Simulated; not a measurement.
BH9O3Si3, SMILES `[SiH3]OB(O[SiH3])O[SiH3]`. The species carries charge 0 and has multiplicity 1.

Z-matrix (Å, degrees):
```
Si
O 1 1.655
H 1 1.484 2 110.4
H 1 1.484 2 110.4 3 -121.6
H 1 1.481 2 106.3 3 119.2
B 2 1.363 1 129.1 3 60.8
O 6 1.363 2 120.0 1 -0.0
O 6 1.363 2 120.0 1 180.0
Si 7 1.655 6 129.1 2 -180.0
Si 8 1.655 6 129.1 2 0.2
H 9 1.481 7 106.3 6 179.4
H 9 1.484 7 110.4 6 60.2
H 9 1.484 7 110.4 6 -61.4
H 10 1.481 8 106.3 6 180.0
H 10 1.484 8 110.4 6 60.8
H 10 1.484 8 110.4 6 -60.8
```

Task: What are the harmonic wavenumbers in cm⁻¹ at PBE0-D4/def2-TZVP (finite differences of forces, unscaled)? (Best estimate.)

Result: Computed: 58, 68, 68, 75, 76, 83, 129, 129, 143, 423, 423, 582, 666, 722, 722, 734, 736, 736, 746, 885, 885, 951, 952, 952, 954, 955, 957, 959, 959, 988, 1135, 1407, 1407, 2237, 2237, 2237, 2239, 2239, 2241, 2253, 2253, 2254.

Task: Is this a minimum?

Result: Yes, all 42 modes are real.

Task: Give the ideal-gas thermochemistry at 298.15 K and 1 bar (rigid rotor, harmonic oscillator; point group C3h, symmetry number 3).

Result: Zero-point energy 250.3 kJ/mol; H(298) − E = 283.3 kJ/mol; entropy 452.4 J/(mol·K), of which translation 171.5, rotation 117.4, vibration 163.5; G(298) − E = 148.4 kJ/mol. Modes under 100 cm⁻¹ are hindered rotations or soft bends, so the harmonic entropy is rough.

Wall-clock times of runs on this molecule (16 atoms): PBE0-D4/def2-TZVP relaxation, 18 s; PBE0-D4/def2-TZVP vibrational analysis, 2.1 min. They ran on one NVIDIA H100 GPU, with 2 threads of AMD EPYC 7R13. The hosts and some GPUs were shared, so the times are rough. The program was a development build.
